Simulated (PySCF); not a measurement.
mer-Mo(NH3)3(CO)3, C₃H₉MoN₃O₃ (singlet state).
SMILES: `[NH3]->[Mo](<-[NH3])(<-[NH3])(<-[C-]#[O+])(<-[C-]#[O+])<-[C-]#[O+]`

The closed-shell ground state was solved at several levels (PySCF, density fitting, gas phase). Isolated species at its PBE0-D3(BJ)/def2-SVP geometry, gas phase. Atoms past krypton carry effective core potentials; spin–orbit coupling is left out.

```csv
level,basis functions,HOMO (eV),LUMO (eV),gap (eV),dipole (D)
B3LYP/pcSseg-1 (def2-TZVP on Mo),238,-3.80,-0.99,2.81,8.99
PBE0/pcSseg-1 (def2-TZVP on Mo),238,-4.01,-0.70,3.31,8.99
```

Problem. Estimate the row for PBE0/def2-SVPD, a basis of 295 functions; the other rows only guide the guess.

Solution. HOMO -4.13 eV, LUMO -1.01 eV, gap 3.12 eV, dipole 8.98 D.

Problem. Over all these levels, which gives the widest orbital gap and which the narrowest?

Solution. PBE0/pcSseg-1 (def2-TZVP on Mo) (global hybrid, 25 % exact exchange) has the widest, 3.31 eV, and B3LYP/pcSseg-1 (def2-TZVP on Mo) (global hybrid, 20 % exact exchange) the narrowest, 2.81 eV. The two share the basis. From the narrowest to the widest the HOMO moves by -0.21 eV and the LUMO by +0.29 eV.

Problem. How far do the dipole and the HOMO energy spread over the levels?

Solution. The dipole runs from 8.98 to 8.99 D (mean 8.99 D) and the HOMO from -4.13 to -3.80 eV.

Wall times with 19 atoms in the input: B3LYP/pcSseg-1 Mo:def2-TZVP NMR shielding, 66 s; PBE0/pcSseg-1 Mo:def2-TZVP NMR shielding, 87 s; TDDFT PBE0/def2-SVPD, 2.5 min. They ran on one thread of Arm Neoverse V1. The times give a sense of scale, and aren't a controlled comparison. The hosts were shared, so the times are rough.
